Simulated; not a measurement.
Program: an electronic-structure code.

input.yaml

```yaml
crystal:
  lattice:
    - [8.381516, 0.0, 0.0]
    - [0.0, 8.381516, 0.0]
    - [0.0, 0.0, 8.381516]
  atoms:
    - { symbol: C, position: [0.20140894, 0.90842708, 0.70847763] }
    - { symbol: Cl, position: [0.36538748, 0.98249797, 0.86264147] }
    - { symbol: H, position: [0.23528638, 0.93667017, 0.58505559] }
    - { symbol: H, position: [0.18490174, 0.78418416, 0.72061369] }
    - { symbol: H, position: [0.09179162, 0.98581775, 0.72812013] }
    - { symbol: C, position: [0.70219548, 0.53730696, 0.08025877] }
    - { symbol: Cl, position: [0.49464667, 0.59272796, 0.14651373] }
    - { symbol: H, position: [0.77656287, 0.47557288, 0.16644108] }
    - { symbol: H, position: [0.70965235, 0.44878486, -0.01316057] }
    - { symbol: H, position: [0.73889135, 0.64551566, 0.01652978] }
    - { symbol: C, position: [0.32231216, 0.41525373, 0.57014438] }
    - { symbol: Cl, position: [0.34657683, 0.46819355, 0.78681577] }
    - { symbol: H, position: [0.40188739, 0.4829044, 0.49120382] }
    - { symbol: H, position: [0.30789994, 0.29840066, 0.56099067] }
    - { symbol: H, position: [0.2016967, 0.45746749, 0.53211848] }
    - { symbol: C, position: [0.22186871, 0.33629667, 0.19523524] }
    - { symbol: Cl, position: [0.00506381, 0.31845058, 0.26278561] }
    - { symbol: H, position: [0.31032714, 0.35283845, 0.28011935] }
    - { symbol: H, position: [0.24162364, 0.21610856, 0.15091417] }
    - { symbol: H, position: [0.23214693, 0.44760381, 0.13734844] }
    - { symbol: C, position: [0.88099644, 0.21749983, 0.72878558] }
    - { symbol: Cl, position: [0.75583968, 0.0813045, 0.86487256] }
    - { symbol: H, position: [0.99594862, 0.15993229, 0.71797067] }
    - { symbol: H, position: [0.81735685, 0.22218079, 0.60809893] }
    - { symbol: H, position: [0.89166687, 0.32614478, 0.7929416] }
    - { symbol: C, position: [0.78236506, 0.67692997, 0.51307371] }
    - { symbol: Cl, position: [0.8078256, 0.57532298, 0.69586485] }
    - { symbol: H, position: [0.68537403, 0.60675118, 0.46174936] }
    - { symbol: H, position: [0.78688298, 0.81137379, 0.52157953] }
    - { symbol: H, position: [0.87362933, 0.63195477, 0.43652452] }
    - { symbol: C, position: [0.58722727, 0.08838025, 0.28708164] }
    - { symbol: Cl, position: [0.49893777, 0.10643594, 0.4786633] }
    - { symbol: H, position: [0.71576879, 0.06786131, 0.28350755] }
    - { symbol: H, position: [0.52662567, -0.00483461, 0.21166692] }
    - { symbol: H, position: [0.56613453, 0.19638472, 0.22241237] }
    - { symbol: C, position: [0.21034481, 0.90351162, 0.24047977] }
    - { symbol: Cl, position: [0.20547994, 0.72533526, 0.33489753] }
    - { symbol: H, position: [0.3033957, 0.9110164, 0.16164858] }
    - { symbol: H, position: [0.07847539, 0.91851019, 0.19971549] }
    - { symbol: H, position: [0.20914994, 1.0018416, 0.32002189] }
basis:
  ecutwfc: 420.0
kpoints:
  mp_grid: { grid: [1, 1, 1] }
hamiltonian:
  xc: pbe
  dispersion: d3bj
scf:
  occupations: { method: fermi_dirac, width: 0.05 }
  lower_state_search: "off"
  max_iter: 90
md:
  timestep: 0.5
  n_steps: 25
  ensemble: nve
  temperature: 1000.0
  initial_velocities: maxwell_boltzmann
  seed: 82820
  dt: 0.5
```

Run as:

```bash
$ dft run input.yaml --threads 1 --pin off --max-ram 3072MiB --backend cpu --events-out ev --progress --plain --runs-dir out
```

Problem. What does the program answer?

Solution. The input was rejected before any iteration.

```
Error: YAML parse error: error: line 65 column 3: unknown field `dt`, expected one of timestep, n_steps, ensemble, temperature, temperature_schedule, friction, pressure, stress_2d, fix_cell, beads, quantum_up_to, nose_hoover, initial_velocities, initial_site_velocities, seed, constraints, density_extrapolation, masses
  --> <input>:65:3
   |
63 |   initial_velocities: maxwell_boltzmann
64 |   seed: 82820
65 |   dt: 0.5
   |   ^ unknown field `dt`, expected one of timestep, n_steps, ensemble, temperature, temperature_schedule, friction, pressure, stress_2d, fix_cell, beads, quantum_up_to, nose_hoover, initial_velocities, initial_site_velocities, seed, constraints, density_extrapolation, masses
66 | checkpoint: { write: ck, compress: false, write_wavefunctions: fals…
```

Run time: the PBE-D3(BJ) dynamics run behind this (40 atoms in its input) lasted 0.02 s of wall time on one thread of Arm Neoverse V2. The host was shared with other jobs. The program was a development build.
